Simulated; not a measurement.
Relaxation path of C2H4S2 (intended: SMILES C=CSS) (positions of C1 and S4 exchanged). Calculation: B3LYP (VWN5)-D3(BJ)/def2-TZVP, restricted as run.

SMILES: C=CSS
```xyz
8

C      1.7103     1.2185    -0.8532
C     -0.1952    -0.4522     0.4312
S      0.8002     0.9058     1.0462
S     -1.4218    -0.2357    -0.0427
H     -1.8367     0.7669    -0.0694
H     -2.0177    -1.0652    -0.4090
H      0.2069    -1.4599     0.4556
H      2.7541     0.3217    -0.5587
```
Charge 0, spin multiplicity 1.

Energy above the end point at the optimiser's evaluations (trial steps that it rejected included):

```tsv
evaluation	kcal/mol
1	311.44
3	121.24
4	88.34
6	47.42
7	40.34
9	31.85
10	28.53
12	18.06
13	23.53
15	10.98
16	7.61
18	1.89
19	0.54
21	0.09
22	0.02
24	0.00
25	0.00
27	0.00
28	0.00
30	0.00
```

Distances along the way (Å):

```
evaluation  S3–H5  C1–H5  C1–H6  S3–S4
----------  -----  -----  -----  -----
1            2.87   3.66   4.39   2.73
6            3.15   3.06   3.64   2.87
12           3.24   2.81   3.68   3.83
18           2.81   3.05   3.75   4.06
24           2.54   3.15   3.55   3.79
30           2.54   3.15   3.57   3.79
```

Outcome: it ends as a complex of C2H2S + H2S (closest contact S3···H5 2.5 Å), SMILES C1=CS1.S; minimum of the loosely bound pieces (C1). Distances between the pieces and their soft modes are only loosely converged. Another start of this set ends 61.3 kcal/mol lower at this level (CC(=S)S; Cs).
